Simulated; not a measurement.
`C=[N][In]([F])[SH]` + HBr → `[F][In]([SH])[Br]` + `C=N` at 400 K and 1 bar (ligand exchange at the In–N bond).

Computed with an electronic-structure code on PBE0-D4/def2-TZVP structures; ΔE is electronic, products minus reactants. CCSD(T)/CBS is the MP2 limit (def2-TZVPP, def2-QZVPP) plus CCSD(T) − MP2 in def2-TZVPP, frozen cores. This one scheme is used for every species. def2 core potentials past Kr. For Br, In outer-core shells are correlated without core-valence functions, which leaves a few kJ/mol of doubt a bond. Scalar relativity is left out up to krypton. Each species was taken in one conformer, which may not be the lowest.

```tsv
species	CCSD(T)/CBS energy (Eh)	H − E (kJ/mol)	S (J/(mol·K))
`C=[N][In]([F])[SH]`	-781.97589	141.4	416.0
HBr	-2573.91920	27.6	207.2
`[F][In]([SH])[Br]`	-3261.42177	60.0	393.3
`C=N`	-94.52360	119.4	238.9
```

H − E and S are ideal-gas, rigid-rotor, harmonic terms from PBE0-D4/def2-TZVP, for one conformer and one mirror image of each species. 1 Eh = 2625.50 kJ/mol, R = 8.31446 J/(mol·K).

Problem. By hand: ΔE, ΔH, ΔS and ΔG.

Solution. ΔE = (-3261.42177) + (-94.52360) − (-781.97589) − (-2573.91920) = -0.05028 Eh = -132.0 kJ/mol. Δ(H − E) = 60.0 + 119.4 − 141.4 − 27.6 = 10.4, so ΔH = -121.6 kJ/mol. ΔS = 393.3 + 238.9 − 416.0 − 207.2 = 9.0 J/(mol·K). ΔG = -121.6 − 400 × (9.0)/1000 = -125.2 kJ/mol.

Problem. By hand: the equilibrium constant, and the temperature at which ΔG would vanish if ΔH and ΔS stayed fixed.

Solution. log₁₀ K = −ΔG/(RT ln 10) = 16.3. ΔH and −TΔS have one sign here, so there is no such temperature.

The number of gas molecules stays the same, so ΔS is small and ΔH decides. A doubt of 5 kJ/mol in ΔE shifts log₁₀ K by 0.7 here. Other conformers and mirror images would add mixing entropy, several J/(mol·K) or more a flexible species. These are equilibria of isolated gas molecules and say nothing of rates. Largest T1 diagnostic: 0.016 (customary marks: 0.02 for closed shells, 0.045 for open ones).

ΔS is within the doubt of such terms, so its sign, and with it that verdict, could turn.

Wall times of runs on species here (2 to 8 atoms): PBE0-D4/def2-TZVPP single point (4 runs), 0.5 to 2.9 s each on 2 to 4 threads; MP2/def2-QZVPP single point (2 runs), 9.5 to 18 s each on 4 threads; CCSD(T)/def2-QZVPP single point (2 runs), 6.5 to 21 s each on 2 threads; PBE0-D4/def2-TZVP relaxation (4 runs), 2.5 to 56 s each on 2 to 4 threads; CCSD(T)/def2-TZVPP single point (4 runs), 0.89 s to 3.1 min each on 2 to 4 threads; PBE0-D4/def2-TZVP vibrational analysis (4 runs), 3.5 s to 2 min each on 2 to 4 threads. They ran on AMD EPYC 7R13 or Arm Neoverse V1 (where recorded). Some hosts were shared, and the program was a development build.
